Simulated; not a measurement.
**Nudged elastic band run: CH₉GeNSi**

Input:

```yaml
crystal:
  periodic: [false, false, false]
  atoms:
    - { symbol: "N", position_ang: [-1.512931, 1.130463, -0.087917] }
    - { symbol: Ge, position_ang: [-1.214599, -0.696875, -0.302872] }
    - { symbol: C, position_ang: [0.742926, -0.91056, -0.327008] }
    - { symbol: Si, position_ang: [1.640651, 0.452067, 0.641004] }
    - { symbol: H, position_ang: [-1.323057, 1.679668, -0.935147] }
    - { symbol: H, position_ang: [-2.470387, 1.351994, 0.209016] }
    - { symbol: H, position_ang: [-1.833479, -1.360552, 0.956975] }
    - { symbol: H, position_ang: [-1.853155, -1.324856, -1.586422] }
    - { symbol: H, position_ang: [1.104954, -0.914801, -1.376677] }
    - { symbol: H, position_ang: [0.996588, -1.901925, 0.103771] }
    - { symbol: H, position_ang: [1.090338, 0.586818, 2.033189] }
    - { symbol: H, position_ang: [3.104154, 0.099537, 0.754898] }
    - { symbol: H, position_ang: [1.5484, 1.774224, -0.068009] }
basis:
  gaussian: { orbitals: def2-SVP }
hamiltonian:
  xc: pbe
  dispersion: d4
neb:
  order_check: false
  images: 5
  f_tol: 0.05
  max_iterations: 60
  final_atoms:
    - { symbol: "N", position_ang: [-1.62664717, 0.77918641, -0.73431667] }
    - { symbol: Ge, position_ang: [-1.35014353, -1.31466201, -0.13096329] }
    - { symbol: C, position_ang: [0.70122689, -1.13278625, -0.34221262] }
    - { symbol: Si, position_ang: [1.49142845, 0.20331551, 0.7032756] }
    - { symbol: H, position_ang: [-1.65147569, 0.88680886, -1.75683673] }
    - { symbol: H, position_ang: [-2.50742593, 1.15434702, -0.35815938] }
    - { symbol: H, position_ang: [-1.35541235, -0.75346604, 1.39378089] }
    - { symbol: H, position_ang: [-0.84611687, 1.35079707, -0.36293704] }
    - { symbol: H, position_ang: [0.95329873, -1.03036936, -1.4199732] }
    - { symbol: H, position_ang: [1.10923001, -2.11927202, -0.02820407] }
    - { symbol: H, position_ang: [1.42126238, -0.12723347, 2.16843656] }
    - { symbol: H, position_ang: [2.92695966, 0.54238738, 0.36288172] }
    - { symbol: H, position_ang: [0.75421841, 1.52614889, 0.52002922] }
  initial_path:
    images:
      - { positions_ang: [[-1.512931, 1.130463, -0.087917], [-1.214599, -0.696875, -0.302872], [0.742926, -0.91056, -0.327008], [1.640651, 0.452067, 0.641004], [-1.323057, 1.679668, -0.935147], [-2.470387, 1.351994, 0.209016], [-1.833479, -1.360552, 0.956975], [-1.853155, -1.324856, -1.586422], [1.104954, -0.914801, -1.376677], [0.996588, -1.901925, 0.103771], [1.090338, 0.586818, 2.033189], [3.104154, 0.099537, 0.754898], [1.5484, 1.774224, -0.068009]] }
      - { positions_ang: [[-1.5517806, 1.07903302, -0.22706853], [-1.19269697, -0.70187901, -0.22334464], [0.74120864, -0.90531197, -0.3367611], [1.67945723, 0.40419707, 0.68259223], [-1.36602335, 1.49827, -1.13987785], [-2.55404698, 1.25366789, -0.00749087], [-1.70677467, -1.23178824, 1.11440604], [-1.8673539, -0.95200329, -1.40032384], [1.07541859, -0.82637544, -1.37134046], [1.02478443, -1.91101007, 0.04232148], [1.17598211, 0.39206912, 2.08707251], [3.1194213, 0.11816116, 0.69561608], [1.44280718, 1.74817176, 0.09899997]] }
      - { positions_ang: [[-1.5906302, 1.02760304, -0.36622006], [-1.17079494, -0.70688302, -0.14381729], [0.73949128, -0.90006393, -0.3465142], [1.71826346, 0.35632714, 0.72418045], [-1.40898971, 1.316872, -1.3446087], [-2.63770697, 1.15534179, -0.22399774], [-1.58007035, -1.10302449, 1.27183708], [-1.8815528, -0.57915057, -1.21422568], [1.04588318, -0.73794988, -1.36600392], [1.05298087, -1.92009514, -0.01912804], [1.26162621, 0.19732024, 2.14095602], [3.13468859, 0.13678532, 0.63633416], [1.33721437, 1.72211951, 0.26600893]] }
      - { positions_ang: [[-1.6294798, 0.97617306, -0.50537159], [-1.14889291, -0.71188703, -0.06428993], [0.73777392, -0.8948159, -0.3562673], [1.7570697, 0.30845721, 0.76576868], [-1.45195606, 1.13547401, -1.54933955], [-2.72136695, 1.05701568, -0.44050461], [-1.45336602, -0.97426073, 1.42926812], [-1.8957517, -0.20629786, -1.02812752], [1.01634777, -0.64952431, -1.36066738], [1.0811773, -1.92918021, -0.08057756], [1.34727032, 0.00257135, 2.19483952], [3.14995589, 0.15540947, 0.57705223], [1.23162155, 1.69606727, 0.4330179]] }
      - { positions_ang: [[-1.62853559, 0.91051084, -0.58168662], [-1.21597645, -0.91281203, -0.08651439], [0.72559158, -0.97413935, -0.35158241], [1.66852261, 0.27340997, 0.74493765], [-1.5184626, 1.05258563, -1.61850528], [-2.65005328, 1.08945946, -0.4130562], [-1.4207148, -0.9006625, 1.41743905], [-1.54587342, 0.31273379, -0.80639736], [0.99533142, -0.77647266, -1.38043599], [1.0905282, -1.99254415, -0.06311973], [1.37193434, -0.04069692, 2.18603854], [3.07562382, 0.28440211, 0.50566206], [1.07248717, 1.63942781, 0.46202167]] }
      - { positions_ang: [[-1.62759138, 0.84484863, -0.65800164], [-1.28305999, -1.11373702, -0.10873884], [0.71340923, -1.0534628, -0.34689751], [1.57997553, 0.23836274, 0.72410663], [-1.58496914, 0.96969724, -1.687671], [-2.5787396, 1.12190324, -0.38560779], [-1.38806357, -0.82706427, 1.40560997], [-1.19599514, 0.83176543, -0.5846672], [0.97431508, -0.90342101, -1.4002046], [1.09987911, -2.05590808, -0.0456619], [1.39659836, -0.0839652, 2.17723755], [3.00129174, 0.41339475, 0.43427189], [0.91335279, 1.58278835, 0.49102545]] }
      - { positions_ang: [[-1.62664717, 0.77918641, -0.73431667], [-1.35014353, -1.31466201, -0.13096329], [0.70122689, -1.13278625, -0.34221262], [1.49142845, 0.20331551, 0.7032756], [-1.65147569, 0.88680886, -1.75683673], [-2.50742593, 1.15434702, -0.35815938], [-1.35541235, -0.75346604, 1.39378089], [-0.84611687, 1.35079707, -0.36293704], [0.95329873, -1.03036936, -1.4199732], [1.10923001, -2.11927202, -0.02820407], [1.42126238, -0.12723347, 2.16843656], [2.92695966, 0.54238738, 0.36288172], [0.75421841, 1.52614889, 0.52002922]] }
```

Run as:

```bash
$ dft run input.yaml --threads 2 --pin off --max-ram 3072MiB --backend cpu --events-out ev --progress --plain --runs-dir out
```

Output, in part (warnings, iteration lines):

```
NEB end point (image 0): max|allowed force component| = 8.166e-3 eV/Å (the criterion of neb.relax_end_points is 1.000e-2)
NEB end point (image 6): max|allowed force component| = 1.098e-2 eV/Å (the criterion of neb.relax_end_points is 1.000e-2)
NEB iter   1: max|band force component| = 2.588e2 eV/Å  barrier→ = 39.0929 eV  barrier← = 38.7780 eV  Δτ_max = 0.2000 Å  (199 SCF iters)
NEB iter   2: max|band force component| = 6.572e1 eV/Å  barrier→ = 12.2167 eV  barrier← = 11.9018 eV  Δτ_max = 0.1987 Å  (169 SCF iters)
NEB iter   3: max|band force component| = 3.992e1 eV/Å  barrier→ = 6.6820 eV  barrier← = 6.3671 eV  Δτ_max = 0.1997 Å  (158 SCF iters)
NEB iter   4: max|band force component| = 1.326e1 eV/Å  barrier→ = 2.8319 eV  barrier← = 2.5171 eV  Δτ_max = 0.2000 Å  (162 SCF iters)
NEB iter   5: max|band force component| = 6.221e0 eV/Å  barrier→ = 2.3335 eV  barrier← = 2.0186 eV  Δτ_max = 0.1984 Å  (146 SCF iters)
NEB iter   6: max|band force component| = 2.320e0 eV/Å  barrier→ = 1.9754 eV  barrier← = 1.6606 eV  Δτ_max = 0.2000 Å  (162 SCF iters)
NEB iter   7: max|band force component| = 3.541e0 eV/Å  barrier→ = 2.3419 eV  barrier← = 2.0270 eV  Δτ_max = 0.1003 Å  (156 SCF iters)
NEB iter   8: max|band force component| = 2.592e0 eV/Å  barrier→ = 2.4928 eV  barrier← = 2.1779 eV  Δτ_max = 0.1026 Å  (145 SCF iters)
NEB iter   9: max|band force component| = 1.409e0 eV/Å  barrier→ = 2.4421 eV  barrier← = 2.1272 eV  Δτ_max = 0.1974 Å  (145 SCF iters)
NEB iter  10: max|band force component| = 1.829e0 eV/Å  barrier→ = 2.1041 eV  barrier← = 1.7893 eV  Δτ_max = 0.2000 Å  (153 SCF iters)
NEB iter  11: max|band force component| = 2.089e0 eV/Å  barrier→ = 1.6429 eV  barrier← = 1.3281 eV  Δτ_max = 0.1005 Å  (148 SCF iters)
NEB iter  12: max|band force component| = 1.236e0 eV/Å  barrier→ = 1.4909 eV  barrier← = 1.1760 eV  Δτ_max = 0.1002 Å  (145 SCF iters)
NEB iter  13: max|band force component| = 9.599e-1 eV/Å  barrier→ = 1.4380 eV  barrier← = 1.1231 eV  Δτ_max = 0.2000 Å  (145 SCF iters)
NEB iter  14: max|band force component| = 9.342e-1 eV/Å  barrier→ = 1.3692 eV  barrier← = 1.0543 eV  Δτ_max = 0.2000 Å  (143 SCF iters)
NEB iter  15: max|band force component| = 6.635e-1 eV/Å  barrier→ = 1.3347 eV  barrier← = 1.0198 eV  Δτ_max = 0.1997 Å  (139 SCF iters)
NEB iter  16: max|band force component| = 1.816e0 eV/Å  barrier→ = 1.3423 eV  barrier← = 1.0274 eV  CI = image 1  Δτ_max = 0.2000 Å  (141 SCF iters)
NEB iter  17: max|band force component| = 2.211e0 eV/Å  barrier→ = 1.6088 eV  barrier← = 1.2939 eV  CI = image 1  Δτ_max = 0.2000 Å  (141 SCF iters)
NEB iter  18: max|band force component| = 1.488e0 eV/Å  barrier→ = 2.1364 eV  barrier← = 1.8215 eV  CI = image 1  Δτ_max = 0.1977 Å  (149 SCF iters)
NEB iter  19: max|band force component| = 6.004e-1 eV/Å  barrier→ = 2.2817 eV  barrier← = 1.9668 eV  CI = image 1  Δτ_max = 0.1978 Å  (151 SCF iters)
NEB iter  20: max|band force component| = 1.304e0 eV/Å  barrier→ = 2.2329 eV  barrier← = 1.9181 eV  CI = image 1  Δτ_max = 0.0996 Å  (149 SCF iters)
NEB iter  21: max|band force component| = 1.362e0 eV/Å  barrier→ = 2.2168 eV  barrier← = 1.9019 eV  CI = image 1  Δτ_max = 0.1004 Å  (139 SCF iters)
NEB iter  22: max|band force component| = 6.962e-1 eV/Å  barrier→ = 2.2083 eV  barrier← = 1.8934 eV  CI = image 1  Δτ_max = 0.2000 Å  (144 SCF iters)
NEB iter  23: max|band force component| = 3.395e-1 eV/Å  barrier→ = 2.2020 eV  barrier← = 1.8872 eV  CI = image 1  Δτ_max = 0.1981 Å  (144 SCF iters)
NEB iter  24: max|band force component| = 3.995e-1 eV/Å  barrier→ = 2.1952 eV  barrier← = 1.8803 eV  CI = image 1  Δτ_max = 0.1007 Å  (143 SCF iters)
NEB iter  25: max|band force component| = 4.146e-1 eV/Å  barrier→ = 2.1875 eV  barrier← = 1.8727 eV  CI = image 1  Δτ_max = 0.1002 Å  (147 SCF iters)
NEB iter  26: max|band force component| = 4.529e-1 eV/Å  barrier→ = 2.1757 eV  barrier← = 1.8608 eV  CI = image 1  Δτ_max = 0.1986 Å  (146 SCF iters)
NEB iter  27: max|band force component| = 4.048e-1 eV/Å  barrier→ = 2.1560 eV  barrier← = 1.8411 eV  CI = image 1  Δτ_max = 0.1984 Å  (142 SCF iters)
NEB iter  28: max|band force component| = 3.800e-1 eV/Å  barrier→ = 2.1529 eV  barrier← = 1.8380 eV  CI = image 1  Δτ_max = 0.2000 Å  (141 SCF iters)
NEB iter  29: max|band force component| = 4.527e-1 eV/Å  barrier→ = 2.1501 eV  barrier← = 1.8352 eV  CI = image 1  Δτ_max = 0.0996 Å  (145 SCF iters)
NEB iter  30: max|band force component| = 4.651e-1 eV/Å  barrier→ = 2.1487 eV  barrier← = 1.8338 eV  CI = image 1  Δτ_max = 0.1003 Å  (148 SCF iters)
NEB iter  31: max|band force component| = 4.840e-1 eV/Å  barrier→ = 2.1481 eV  barrier← = 1.8332 eV  CI = image 1  Δτ_max = 0.1000 Å  (148 SCF iters)
NEB iter  32: max|band force component| = 5.667e-1 eV/Å  barrier→ = 2.1476 eV  barrier← = 1.8327 eV  CI = image 1  Δτ_max = 0.1999 Å  (148 SCF iters)
NEB iter  33: max|band force component| = 7.553e-1 eV/Å  barrier→ = 2.1475 eV  barrier← = 1.8326 eV  CI = image 1  Δτ_max = 0.1983 Å  (143 SCF iters)
NEB iter  34: max|band force component| = 8.936e-1 eV/Å  barrier→ = 2.1474 eV  barrier← = 1.8325 eV  CI = image 1  Δτ_max = 0.1980 Å  (148 SCF iters)
NEB iter  35: max|band force component| = 8.284e-1 eV/Å  barrier→ = 2.1474 eV  barrier← = 1.8325 eV  CI = image 1  Δτ_max = 0.1989 Å  (140 SCF iters)
NEB iter  36: max|band force component| = 5.555e-1 eV/Å  barrier→ = 2.1473 eV  barrier← = 1.8325 eV  CI = image 1  Δτ_max = 0.2000 Å  (135 SCF iters)
NEB iter  37: max|band force component| = 2.465e-1 eV/Å  barrier→ = 2.1473 eV  barrier← = 1.8325 eV  CI = image 1  Δτ_max = 0.1983 Å  (136 SCF iters)
NEB iter  38: max|band force component| = 1.677e-1 eV/Å  barrier→ = 2.1473 eV  barrier← = 1.8325 eV  CI = image 1  Δτ_max = 0.2000 Å  (136 SCF iters)
NEB iter  39: max|band force component| = 2.621e-1 eV/Å  barrier→ = 2.1473 eV  barrier← = 1.8325 eV  CI = image 1  Δτ_max = 0.1966 Å  (134 SCF iters)
NEB iter  40: max|band force component| = 2.993e-1 eV/Å  barrier→ = 2.1473 eV  barrier← = 1.8325 eV  CI = image 1  Δτ_max = 0.1993 Å  (133 SCF iters)
NEB iter  41: max|band force component| = 4.463e-1 eV/Å  barrier→ = 2.1473 eV  barrier← = 1.8325 eV  CI = image 1  Δτ_max = 0.1000 Å  (130 SCF iters)
NEB iter  42: max|band force component| = 5.184e-1 eV/Å  barrier→ = 2.1473 eV  barrier← = 1.8325 eV  CI = image 1  Δτ_max = 0.0998 Å  (137 SCF iters)
NEB iter  43: max|band force component| = 5.064e-1 eV/Å  barrier→ = 2.1473 eV  barrier← = 1.8325 eV  CI = image 1  Δτ_max = 0.2000 Å  (134 SCF iters)
NEB iter  44: max|band force component| = 4.970e-1 eV/Å  barrier→ = 2.1473 eV  barrier← = 1.8325 eV  CI = image 1  Δτ_max = 0.1996 Å  (138 SCF iters)
NEB iter  45: max|band force component| = 6.077e-1 eV/Å  barrier→ = 2.1473 eV  barrier← = 1.8325 eV  CI = image 1  Δτ_max = 0.1987 Å  (140 SCF iters)
NEB iter  46: max|band force component| = 4.992e-1 eV/Å  barrier→ = 2.1473 eV  barrier← = 1.8325 eV  CI = image 1  Δτ_max = 0.1986 Å  (135 SCF iters)
NEB iter  47: max|band force component| = 4.720e-1 eV/Å  barrier→ = 2.1473 eV  barrier← = 1.8325 eV  CI = image 1  Δτ_max = 0.2000 Å  (133 SCF iters)
NEB iter  48: max|band force component| = 9.138e-1 eV/Å  barrier→ = 2.1473 eV  barrier← = 1.8325 eV  CI = image 1  Δτ_max = 0.1005 Å  (133 SCF iters)
NEB iter  49: max|band force component| = 3.779e-1 eV/Å  barrier→ = 2.1473 eV  barrier← = 1.8325 eV  CI = image 1  Δτ_max = 0.2000 Å  (133 SCF iters)
NEB iter  50: max|band force component| = 5.021e-1 eV/Å  barrier→ = 2.1473 eV  barrier← = 1.8325 eV  CI = image 1  Δτ_max = 0.1003 Å  (134 SCF iters)
NEB iter  51: max|band force component| = 6.009e-1 eV/Å  barrier→ = 2.1473 eV  barrier← = 1.8325 eV  CI = image 1  Δτ_max = 0.0993 Å  (133 SCF iters)
NEB iter  52: max|band force component| = 7.335e-1 eV/Å  barrier→ = 2.1473 eV  barrier← = 1.8325 eV  CI = image 1  Δτ_max = 0.0849 Å  (133 SCF iters)
NEB iter  53: max|band force component| = 8.824e-1 eV/Å  barrier→ = 2.1473 eV  barrier← = 1.8325 eV  CI = image 1  Δτ_max = 0.1813 Å  (132 SCF iters)
NEB iter  54: max|band force component| = 9.327e-1 eV/Å  barrier→ = 2.1473 eV  barrier← = 1.8325 eV  CI = image 1  Δτ_max = 0.1942 Å  (131 SCF iters)
NEB iter  55: max|band force component| = 1.063e0 eV/Å  barrier→ = 2.1473 eV  barrier← = 1.8325 eV  CI = image 1  Δτ_max = 0.2000 Å  (131 SCF iters)
NEB iter  56: max|band force component| = 1.109e0 eV/Å  barrier→ = 2.1473 eV  barrier← = 1.8325 eV  CI = image 1  Δτ_max = 0.2000 Å  (134 SCF iters)
NEB iter  57: max|band force component| = 8.642e-1 eV/Å  barrier→ = 2.1473 eV  barrier← = 1.8325 eV  CI = image 1  Δτ_max = 0.1914 Å  (133 SCF iters)
NEB iter  58: max|band force component| = 5.237e-1 eV/Å  barrier→ = 2.1473 eV  barrier← = 1.8325 eV  CI = image 1  Δτ_max = 0.1959 Å  (132 SCF iters)
NEB iter  59: max|band force component| = 3.573e-1 eV/Å  barrier→ = 2.1473 eV  barrier← = 1.8325 eV  CI = image 1  Δτ_max = 0.1851 Å  (134 SCF iters)
NEB iter  60: max|band force component| = 3.019e-1 eV/Å  barrier→ = 2.1473 eV  barrier← = 1.8325 eV  CI = image 1  Δτ_max = 0.0803 Å  (136 SCF iters)
Error: NEB band did not converge after 60 iterations: max|band force component| = 3.02e-1 eV/Å (threshold 5.0e-2); raise `neb.max_iterations` in a new run, which can start from the last band evaluated (`neb.initial_path`, with `crystal.atoms` and `neb.final_atoms` set to its first and last images), …
```

The run ended unconverged. The band didn't meet its force threshold, so its energies are provisional: the largest band force was still 0.30 eV/Å, and over the last iterations the top stayed at 2.15 eV. Neighbouring images lie up to 3.8 Å apart, so the band is torn or far too coarse. The orbitals stay closed-shell, which can raise the energy where a bond breaks towards radicals; this wasn't checked here.

Final band (atoms are numbered from 1 in the order of the input):

| image | path coordinate (Å) | energy (eV) | Ge2–H8 (Å) | N1–H8 (Å) |
| --- | --- | --- | --- | --- |
| 0 | 0.00 | 0.00 | 1.57 | 2.90 |
| 1 | 1.66 | 2.15 | 1.66 | 1.50 |
| 2 | 5.46 | 0.41 | 2.75 | 1.03 |
| 3 | 9.25 | 0.39 | 2.79 | 1.03 |
| 4 | 13.05 | 0.44 | 2.75 | 1.03 |
| 5 | 16.84 | 0.39 | 2.80 | 1.03 |
| 6 | 20.64 | 0.31 | 2.72 | 1.04 |

Run time: 10 min on 2 threads of Arm Neoverse V2 (shared host), peak memory 0.17 GiB.
